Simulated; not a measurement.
Rf+, configuration [Rn] 5f14 6d1 7s1 7p1 (not the ground configuration).

All-electron calculation, Dirac Kohn-Sham, PBEsol, spin-unpolarised, spherical densities, finite nucleus; open shells fill j = l - 1/2 first; Fermi nuclear charge, rms radius 5.95 fm (estimated from 0.836 A^(1/3) + 0.57 fm). Program: a radial shooting solver on a logarithmic mesh with Libxc functionals.

Energy parts (hartree):
total: -38703.7358
kinetic: 51334.6107
electron-nucleus: -103557.6801
Hartree: 14115.7927
exchange-correlation: -596.4590

Orbitals (lengths in bohr, moments of r in powers of bohr; r(max) is where P^2 peaks):
[
 {"orbital": "1s1/2", "occ.": "2", "eigenvalue (hartree)": "-5772.666", "r(max)": "0.006359", "small-component weight": "1.71e-01"},
 {"orbital": "2s1/2", "occ.": "2", "eigenvalue (hartree)": "-1132.806", "r(max)": "0.03979", "small-component weight": "4.13e-02"},
 {"orbital": "2p1/2", "occ.": "2", "eigenvalue (hartree)": "-1099.490", "r(max)": "0.02713", "small-component weight": "4.17e-02"},
 {"orbital": "2p3/2", "occ.": "4", "eigenvalue (hartree)": "-835.3406", "r(max)": "0.03777", "small-component weight": "3.32e-02"},
 {"orbital": "3s1/2", "occ.": "2", "eigenvalue (hartree)": "-296.9608", "r(max)": "0.1134", "small-component weight": "1.44e-02"},
 {"orbital": "3p1/2", "occ.": "2", "eigenvalue (hartree)": "-281.1345", "r(max)": "0.1039", "small-component weight": "1.44e-02"},
 {"orbital": "3p3/2", "occ.": "4", "eigenvalue (hartree)": "-218.3637", "r(max)": "0.1247", "small-component weight": "1.19e-02"},
 {"orbital": "3d3/2", "occ.": "4", "eigenvalue (hartree)": "-193.4971", "r(max)": "0.09487", "small-component weight": "1.18e-02"},
 {"orbital": "3d5/2", "occ.": "6", "eigenvalue (hartree)": "-181.8325", "r(max)": "0.1002", "small-component weight": "1.12e-02"},
 {"orbital": "4s1/2", "occ.": "2", "eigenvalue (hartree)": "-81.12710", "r(max)": "0.2511", "small-component weight": "5.48e-03"},
 {"orbital": "4p1/2", "occ.": "2", "eigenvalue (hartree)": "-73.61541", "r(max)": "0.2457", "small-component weight": "5.40e-03"},
 {"orbital": "4p3/2", "occ.": "4", "eigenvalue (hartree)": "-56.27526", "r(max)": "0.2846", "small-component weight": "4.42e-03"},
 {"orbital": "4d3/2", "occ.": "4", "eigenvalue (hartree)": "-44.46877", "r(max)": "0.2709", "small-component weight": "4.20e-03"},
 {"orbital": "4d5/2", "occ.": "6", "eigenvalue (hartree)": "-41.46800", "r(max)": "0.2813", "small-component weight": "3.98e-03"},
 {"orbital": "4f5/2", "occ.": "6", "eigenvalue (hartree)": "-25.90911", "r(max)": "0.2329", "small-component weight": "3.63e-03"},
 {"orbital": "4f7/2", "occ.": "8", "eigenvalue (hartree)": "-25.05636", "r(max)": "0.2373", "small-component weight": "3.54e-03"},
 {"orbital": "5s1/2", "occ.": "2", "eigenvalue (hartree)": "-19.46062", "r(max)": "0.5064", "small-component weight": "1.97e-03"},
 {"orbital": "5p1/2", "occ.": "2", "eigenvalue (hartree)": "-16.26401", "r(max)": "0.5144", "small-component weight": "1.86e-03"},
 {"orbital": "5p3/2", "occ.": "4", "eigenvalue (hartree)": "-11.60699", "r(max)": "0.5905", "small-component weight": "1.48e-03"},
 {"orbital": "5d3/2", "occ.": "4", "eigenvalue (hartree)": "-6.93778", "r(max)": "0.6196", "small-component weight": "1.24e-03"},
 {"orbital": "5d5/2", "occ.": "6", "eigenvalue (hartree)": "-6.25785", "r(max)": "0.6429", "small-component weight": "1.16e-03"},
 {"orbital": "5f5/2", "occ.": "6", "eigenvalue (hartree)": "-1.03310", "r(max)": "0.7355", "small-component weight": "6.92e-04"},
 {"orbital": "5f7/2", "occ.": "8", "eigenvalue (hartree)": "-0.92324", "r(max)": "0.7513", "small-component weight": "6.57e-04"},
 {"orbital": "6s1/2", "occ.": "2", "eigenvalue (hartree)": "-3.15892", "r(max)": "1.049", "small-component weight": "4.92e-04"},
 {"orbital": "6p1/2", "occ.": "2", "eigenvalue (hartree)": "-2.16198", "r(max)": "1.125", "small-component weight": "4.03e-04"},
 {"orbital": "6p3/2", "occ.": "4", "eigenvalue (hartree)": "-1.40534", "r(max)": "1.342", "small-component weight": "2.71e-04"},
 {"orbital": "6d3/2", "occ.": "1", "eigenvalue (hartree)": "-0.39962", "r(max)": "1.802", "small-component weight": "1.12e-04"},
 {"orbital": "6d5/2", "occ.": "0", "eigenvalue (hartree)": "-0.35734", "r(max)": "1.924", "small-component weight": "9.56e-05"},
 {"orbital": "7s1/2", "occ.": "1", "eigenvalue (hartree)": "-0.48093", "r(max)": "2.642", "small-component weight": "6.73e-05"},
 {"orbital": "7p1/2", "occ.": "1", "eigenvalue (hartree)": "-0.30464", "r(max)": "3.185", "small-component weight": "4.38e-05"},
 {"orbital": "7p3/2", "occ.": "0", "eigenvalue (hartree)": "-0.23488", "r(max)": "3.829", "small-component weight": "3.20e-05"}
]

The highest occupied level is 7p1/2 at -8.290 eV. The configuration is held as typed, so some empty levels lie below it. Summed over all electrons, <r^2> = 75.49 bohr^2, which gives a Langevin (diamagnetic) susceptibility term of -59.8 x 10^-6 cm^3/mol. The density falls to 0.001 e/bohr^3 at r = 4.75 bohr. The electron density at the nucleus is 1.716e+07 e/bohr^3.

The run behind this took 0.34 s (wall time) on one thread (processor not recorded).
